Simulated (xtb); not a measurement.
The aim was a calculation of C4H9NO, singlet, geometry from GFN2-xTB with GFN2-xTB with ALPB(water) run with xtb.

xtb was given this input:
```
$ xtb mol.xyz --gfn 2 --chrg 0 --uhf 0 --alpb water --json

# file mol.xyz
16

C    -1.67732196   -0.50074772   -0.65125544
N    -0.57422778   -0.00792134    0.14175086
C    -0.86869143    0.33280828    1.51208061
C     0.67424499   -0.00386145   -0.38905005
C     1.78455202    0.44966916    0.53412904
O     0.88585823   -0.33651426   -1.53961564
H    -2.44944444    0.26546260   -0.74932265
H    -1.29193779   -0.75297076   -1.63723256
H    -2.11223673   -1.39244003   -0.19336541
H    -0.34513720    1.23939610    1.81400081
H    -0.59346284   -0.47578459    2.19769932
H    -1.93881019    0.51078421    1.60496050
H     2.72960926    0.32720761    0.01256754
H     2.72960926    0.32720761    0.01256754
H     1.66052237    1.49927813    0.79283406
H     1.79692460   -0.14057928    1.44710246
```

Output, abridged:

```
   ID    Z sym.   atoms
    1    6 C      1, 3-5
    2    7 N      2
    3    8 O      6
    4    1 H      7-16

           -------------------------------------------------
          |                Calculation Setup                |
           -------------------------------------------------

########################################################################
[ERROR] Program stopped due to fatal error
-3- Some atoms in the start geometry are *very* close
-2- XTB REFUSES TO CONTINUE WITH THIS CALCULATION!
-1- Found *very* short distance of  0.000E+00 for H13-H14
########################################################################
```

Why isn't this the intended calculation, and what should change?

The line of atom 13 was pasted twice. The program stops before any SCF cycle: `-1- Found *very* short distance of  0.000E+00 for H13-H14`. Mend: delete the second copy.
```diff
 # file mol.xyz
-16
+15
-H     2.72960926    0.32720761    0.01256754
```
The mended run converges to -20.16413 Eh.
